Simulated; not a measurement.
Ac3+, 86 electrons, occupied as [Xe] 4f14 5d9.5 6s2 6p6 7s0.5 (fractional occupations, a model configuration). Method: Dirac Kohn-Sham, PBE, spin-unpolarised, spherical densities, finite nucleus; open shells fill j = l - 1/2 first; Fermi nuclear charge, rms radius 5.6697 fm; computed with a radial shooting solver on a logarithmic mesh with Libxc functionals.

Unscreened Slater integrals over Kohn-Sham orbitals (cm^-1). Large and small components are both included.

| integral | value |
|---|---|
| F0(7s1/2,7s1/2) | 57374 |
| F0(7s1/2,6p3/2) | 68123 |
| G1(7s1/2,6p3/2) | 8743.8 |
| F0(7s1/2,6p1/2) | 69338 |
| G1(7s1/2,6p1/2) | 6025.7 |
| F0(7s1/2,6s1/2) | 70403 |
| G0(7s1/2,6s1/2) | 3729.0 |
| F0(6p3/2,6p3/2) | 101480 |
| F2(6p3/2,6p3/2) | 55857 |
| F0(6p3/2,6p1/2) | 106590 |
| G2(6p3/2,6p1/2) | 56010 |
| F0(6p3/2,6s1/2) | 110960 |
| G1(6p3/2,6s1/2) | 67170 |
| F0(6p1/2,6p1/2) | 112990 |
| F0(6p1/2,6s1/2) | 118610 |
| G1(6p1/2,6s1/2) | 81466 |
| F0(6s1/2,6s1/2) | 125470 |

The run behind this took 0.19 s of wall time on one thread (processor not recorded).
